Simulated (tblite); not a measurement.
C6H9O3 (doublet state).
Z-matrix (Å and degrees, GFN2-xTB geometry), rows numbered from 1:
```
C 
C   1  1.4611
C   2  1.5429  1  114.03
C   3  1.5427  2  103.15  1   119.88
O   4  1.4072  3  112.87  2    88.81
C   5  1.4020  4  111.85  3   -56.81
O   6  1.4047  5  113.93  4   -42.06
C   7  1.4015  6  112.28  5    41.02
O   8  1.3960  2  104.06  1   -91.56
H   1  1.0721  2  120.23  3   156.93
H   1  1.0725  2  120.13  3   -35.15
H   2  1.0935  1  110.47  3  -128.32
H   3  1.0883  2  110.78  1     2.97
H   3  1.0880  2  113.21  1  -119.99
H   4  1.0905  3  115.04  2  -149.31
H   6  1.0931  5  106.95  4  -159.86
H   6  1.1071  5  109.99  4    81.62
H   8  1.0898  2  114.25  1    28.21
```

Calculated harmonic vibrations of the isolated species, GFN2-xTB (tblite), most abundant isotopes, no scaling. Errors from tens to a few hundred cm⁻¹ against measured bands are possible. One conformer, not necessarily the lowest. Open shells enter through the occupations alone, without spin polarisation, and single modes of such species can be off by tens of per cent.

Harmonic wavenumbers (cm⁻¹): 131.5, 181.6, 264.6, 286.4, 308.0, 410.5, 460.6, 507.3, 514.4, 553.3, 667.4, 737.4, 811.9, 858.2, 878.4, 919.6, 945.9, 951.6, 977.1, 991.7, 1005.1, 1042.9, 1073.7, 1098.8, 1110.1, 1143.1, 1151.5, 1180.7, 1208.4, 1219.0, 1237.0, 1257.2, 1286.9, 1291.1, 1316.2, 1330.4, 1403.5, 1458.7, 1474.9, 2788.1, 2945.4, 2978.7, 2999.2, 3005.2, 3018.5, 3022.9, 3137.2, 3181.6.

A = 2996, B = 1708, C = 1488 MHz; mass 129.055 u (most abundant isotopes); point group C1, symmetry number 1; spin multiplicity 2.

Problem. What is the zero-point energy?

Solution. Half the sum of the wavenumbers: 31362 cm⁻¹ = 375.17 kJ/mol.

Problem. Give the ideal-gas entropy at 500 K and 1 bar in the rigid-rotor, harmonic-oscillator model (classical rotation).

Solution. Translation 180.22, rotation 124.17, vibration 140.43, spin (R ln 2) 5.76: S = 450.6 J/(mol K).

Problem. And Cp and H(500 K) − H(0)?

Solution. Cp = 221.78 J/(mol K), of which vibrations give 188.52 (their classical limit is 48 R = 399.1); H(500 K) − H(0) = 58.92 kJ/mol without the zero-point energy, 42.29 from vibrations.

Problem. Blend soft modes into free rotors: weight 1/[1 + (100 cm⁻¹/ν̃)⁴] for the oscillator and the rest for a rotor with moment μB/(μ + B), μ = h/(8π²ν), B = 10⁻⁴⁴ kg m². What vibrational entropy results?

Solution. 139.37 J/(mol K) in place of 140.43, which changes −T·S at 500 K by +0.53 kJ/mol.

Problem. What must be added to the electronic energy to get the Gibbs energy at 500 K and 1 bar?

Solution. ZPE + [H(500 K) − H(0)] − T·S = 375.17 + 58.92 − 225.29 = 208.80 kJ/mol.

Problem. Which modes carry the vibrational entropy at 500 K?

Solution. 131.5 cm⁻¹: 16.44; 181.6 cm⁻¹: 13.80; 264.6 cm⁻¹: 10.78; 286.4 cm⁻¹: 10.15; 308.0 cm⁻¹: 9.59; 410.5 cm⁻¹: 7.40 J/(mol K); the other 42 give 72.26 together.

Hindered rotation and anharmonicity are outside this model. Other conformers, if any are populated, would add a mixing term that is left out. The structure is chiral; the term R ln 2 for an equal mix with its mirror image is left out.

Run time: the GFN2-xTB harmonic vibrations run behind this (18 atoms in its input) took 0.49 s on one thread of Arm Neoverse V2. The host was shared with other jobs.
